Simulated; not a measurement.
Isolated molecules relaxed with PBE0-D4/def2-TZVP; ΔE leaves out vibrations. CCSD(T)/CBS is the MP2 limit (def2-TZVPP, def2-QZVPP) plus CCSD(T) − MP2 in def2-TZVPP, frozen cores. DFT in def2-TZVPP. For As, Ge outer-core shells are correlated without core-valence functions, which leaves a few kJ/mol of doubt a bond. Scalar relativity is left out up to krypton.

Consider the formal exchange of groups at the Si–As bond: `[SiH3][As]1C[SiH2]1` + `[CH]1=[CH][GeH2]1` → `[SiH3][C]1=[CH][GeH2]1` + `C1[SiH2][AsH]1`.

| species | B2PLYP energy (Eh) |
| --- | --- |
| `[SiH3][As]1C[SiH2]1` | -2856.54066 |
| `[CH]1=[CH][GeH2]1` | -2155.10910 |
| `[SiH3][C]1=[CH][GeH2]1` | -2445.69835 |
| `C1[SiH2][AsH]1` | -2565.94702 |

(1) Work out ΔE.

Largest T1 diagnostic among the species: 0.013.

## Answers

(1) ΔE = (-2445.69835) + (-2565.94702) − (-2856.54066) − (-2155.10910) = 0.00439 Eh = +0.12 eV. CCSD(T)/CBS gives +0.17 eV.

In def2-TZVPP, CCSD(T) changes the Hartree–Fock value by +0.10 eV (the triples alone add +0.02 eV) and MP2 changes it by +0.12 eV. The D4 term adds +0.05 eV with B3LYP and +0.03 eV with PBE0; it sums over pairs of atoms, weighted by their polarisabilities, and B3LYP, whose exchange is more repulsive, gets the larger term.

B3LYP here is the variant with VWN-RPA as its local correlation; programs differ in this.

Wall-clock times of runs on species here (7 to 11 atoms): PBE0-D4/def2-TZVPP single point (4 runs), 2.2 to 3.4 s each; PBE0-D4/def2-TZVP vibrational analysis (3 runs), 72 s to 2.7 min each. They ran on 2 to 4 threads of various Arm Neoverse and Intel Xeon processors. The hosts were shared with other jobs. The program was a development build.
